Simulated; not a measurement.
Results of a calculation; reference values are marked as such.
Task: All-electron atom: the fermium ion Fm57+ in [Kr] 4d7 (the NIST ground configuration). Code: a radial shooting solver on a logarithmic mesh with Libxc functionals. Model: scalar-relativistic Kohn-Sham, r2SCAN, spin-polarised, spherical densities, finite nucleus; open shells are filled with parallel spins first (spin-orbit coupling, left out, can overturn this in heavy ions); meta-GGA in the generalised Kohn-Sham scheme; Fermi nuclear charge, rms radius 5.89 fm (estimated from 0.836 A^(1/3) + 0.57 fm). Some entries of the table are withheld. Estimate them.

orbital  occ.  eigenvalue (hartree)  <1/r> (bohr^-1)
1s up       1             -5358.760            143.7
1s down     1             -5358.759            143.7
2s up       1             -1129.063            33.98
2s down     1             -1128.800            33.98
2p up       3             -929.8499            26.92
2p down     3             -929.6197            26.93
3s up       1             -374.8361            12.54
3s down     1             -374.7742            12.54
3p up       3             -319.9894            10.60
3p down     3             -319.9114            10.60
3d up       5             -279.3506            9.708
3d down     5             -279.1627            9.706
4s up       1             -170.4440            5.901
4s down     1             -169.8822            5.899
4p up       3             -150.7197            5.185
4p down     3             -150.1731            5.180
4d up       5                   (1)              (2)
4d down     2                   (3)              (4)

Result: 
(1) 4d up eigenvalue (hartree): -134.4835
(2) 4d up <1/r> (bohr^-1): 4.787
(3) 4d down eigenvalue (hartree): -133.9270
(4) 4d down <1/r> (bohr^-1): 4.784

Time and hardware: the calculation behind this took 0.17 s of wall time on one thread (processor not recorded).
